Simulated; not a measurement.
`COB(N)OC` + `CCC(=O)S` → `COB(N)S` + `CCC(=O)OC`  (formal exchange of groups at a B–O bond)

Program: an electronic-structure code. Geometries: PBE0-D4/def2-TZVP. ΔE: electronic, gas phase. CCSD(T)/CBS adds triple-zeta CCSD(T) − MP2 to the extrapolated MP2 energy (def2 sets, frozen cores). Each species was taken in one conformer, which may not be the lowest.

```json
{"species": "`COB(N)OC`", "CCSD(T)/CBS(def2) energy (Eh)": "-310.89044"}
{"species": "`CCC(=O)S`", "CCSD(T)/CBS(def2) energy (Eh)": "-590.71984"}
{"species": "`COB(N)S`", "CCSD(T)/CBS(def2) energy (Eh)": "-594.22289"}
{"species": "`CCC(=O)OC`", "CCSD(T)/CBS(def2) energy (Eh)": "-307.38118"}
```

(1) Work out ΔE.

Largest T1 diagnostic among the species: 0.014.

Answers

(1) ΔE = (-594.22289) + (-307.38118) − (-310.89044) − (-590.71984) = 0.00621 Eh = +16.3 kJ/mol.

Wall-clock times of runs on species here: PBE0-D4/def2-TZVP vibrational analysis (3 runs), 2.1 to 2.3 min each. They ran on 2 to 8 threads of Arm Neoverse V1 (where recorded), plus one NVIDIA H100 GPU for one of the runs. Some shared hosts and GPUs; development build.
